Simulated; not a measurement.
The table gives one normalised radial function P(r) = r R(r) of At2+ in [Hg] 6p3 (r in bohr). Calculated with a radial shooting solver on a logarithmic mesh with Libxc functionals: scalar-relativistic Kohn-Sham, PBEsol, spin-polarised, spherical densities, finite nucleus; open shells are filled with parallel spins first (spin-orbit coupling, left out, can overturn this in heavy ions); Fermi nuclear charge, rms radius 5.5391 fm.

r	P
0.002283	0.0048
0.00307	0.0077
0.004161	0.0125
0.005594	0.0196
0.007581	0.0308
0.01019	0.0464
0.01381	0.0679
0.01872	0.0931
0.02517	0.1154
0.03411	0.1229
0.04586	0.0967
0.06216	0.0208
0.08357	-0.0876
0.1133	-0.1683
0.1523	-0.1250
0.2064	0.0640
0.2775	0.2341
0.376	0.1614
0.5056	-0.1477
0.6852	-0.3779
0.9212	-0.2154
1.248	0.2637
1.679	0.6707
2.275	0.7504
3.058	0.5167
4.145	0.2156
5.573	0.0537
7.553	0.0062

Which n and l does it have? It may be an empty orbital.

Answer. n = 6, l = 1: the number of nodes gives n - l - 1 = 4, the rise at small r (about r^(l+1), flatter next to the nucleus through relativity) gives l, and the extent must fit the shell. The curve is that of 6p up; the table hardly tells the two spins apart. 6p up: eigenvalue -24.059 eV, 4 radial nodes at r = 0.0661, 0.189, 0.445, 1.07 bohr, <r> = 2.34 bohr, 90 % of the charge inside 3.37 bohr.

Time and hardware: the run behind this needed 0.28 s of wall time on one thread of Arm Neoverse V2. The host was shared with other jobs, which can slow a run.
